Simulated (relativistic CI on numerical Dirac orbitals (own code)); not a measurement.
Forbidden lines of Cf⁹⁶⁺

These numbers are calculated, not measured: Dirac-Coulomb-Breit CI, separate exchange-only KLI orbitals for each configuration, model QED (radiative potential, 1s self-energy scaled to tabulated hydrogen-like ionisation energies), unscaled Slater integrals (own radial code, finite nucleus).

Configuration list: 1s², 1s2s, 1s2p, 1s3s, 1s3p, 1s3d, 1s4s, 1s4p, 1s4d, 1s4f, 1s5s, 1s5p, 1s5d, 1s5f, 1s5g, 1s6s, 1s6p, 1s6d, 2s². Levels of other configurations are missing.

```tsv
λ vac (nm)	Lower	Upper	Type	A (s⁻¹)	log gf
0.00844	1s² ¹S0 [1]	1s6d ¹D2 [59]	E2	7.22e+13	-3.41
0.00844	1s² ¹S0 [1]	1s6d ³D2 [55]	E2	6.23e+13	-3.48
0.00844	1s² ¹S0 [1]	1s6p ³P°2 [54]	M2	1.70e+13	-4.04
0.00845	1s² ¹S0 [1]	1s6s ³S1 [50]	M1	1.38e+13	-4.35
0.00853	1s² ¹S0 [1]	1s5d ¹D2 [43]	E2	1.18e+14	-3.19
0.00853	1s² ¹S0 [1]	1s5d ³D2 [37]	E2	1.03e+14	-3.25
0.00853	1s² ¹S0 [1]	1s5p ³P°2 [36]	M2	2.93e+13	-3.80
0.00856	1s² ¹S0 [1]	1s5s ³S1 [32]	M1	2.38e+13	-4.11
0.00870	1s² ¹S0 [1]	1s4d ¹D2 [29]	E2	2.06e+14	-2.93
0.00872	1s² ¹S0 [1]	1s4d ³D2 [23]	E2	1.82e+14	-2.98
0.00872	1s² ¹S0 [1]	1s4p ³P°2 [22]	M2	5.64e+13	-3.49
0.00876	1s² ¹S0 [1]	1s4s ³S1 [18]	M1	4.56e+13	-3.80
0.00911	1s² ¹S0 [1]	1s3d ¹D2 [17]	E2	3.56e+14	-2.66
0.00914	1s² ¹S0 [1]	1s3d ³D2 [13]	E2	3.23e+14	-2.69
0.00914	1s² ¹S0 [1]	1s3p ³P°2 [12]	M2	1.27e+14	-3.10
0.00926	1s² ¹S0 [1]	1s3s ³S1 [8]	M1	1.01e+14	-3.41
0.01055	1s² ¹S0 [1]	1s2p ³P°2 [6]	M2	3.53e+14	-2.53
0.01113	1s² ¹S0 [1]	1s2s ³S1 [2]	M1	2.48e+14	-2.86
0.03660	1s2p ³P°1 [3]	1s5f ³F°3 [40]	E2	2.58e+13	-2.44
0.03676	1s2p ³P°0 [4]	1s5f ³F°2 [42]	E2	1.52e+13	-2.81
0.04007	1s2p ³P°1 [3]	1s4f ³F°3 [26]	E2	3.65e+13	-2.21
0.04439	1s2p ³P°2 [6]	1s5f ³F°4 [45]	E2	3.09e+13	-2.09
0.04450	1s2p ¹P°1 [7]	1s5f ¹F°3 [47]	E2	2.63e+13	-2.26
0.04951	1s2p ³P°2 [6]	1s4f ³F°4 [30]	E2	4.57e+13	-1.82
0.04965	1s2p ¹P°1 [7]	1s4f ¹F°3 [31]	E2	3.91e+13	-2.00
0.12792	1s3d ³D2 [13]	1s5g ³G4 [44]	E2	8.60e+12	-1.72
0.13356	1s3d ³D3 [16]	1s5g ³G5 [48]	E2	9.20e+12	-1.57
0.13365	1s3d ¹D2 [17]	1s5g ¹G4 [49]	E2	8.51e+12	-1.69
```

Terms are leading LS components. Brackets give the number of a level in order of energy, since labels repeat. The list gives strong lines, with weight on those to low levels, among the lowest 59 of 60 levels, so that lines to higher ones, which can be the strongest, are missing. Levels whose partners in the same complex of configurations lie outside the list can be far off, and so can their lines. Rates are taken at the computed energies, electric ones in the length gauge.

At this charge energies of transitions that change n are usually good to better than 1 %, and those within a shell (Δn = 0) to a few per cent.

LS names give the leading component of a level, which can be under half, so a name can repeat, a term be missing and a line seem to break the LS rules.

A run of the calculation behind this needed 3.9 s on one thread (processor not recorded).
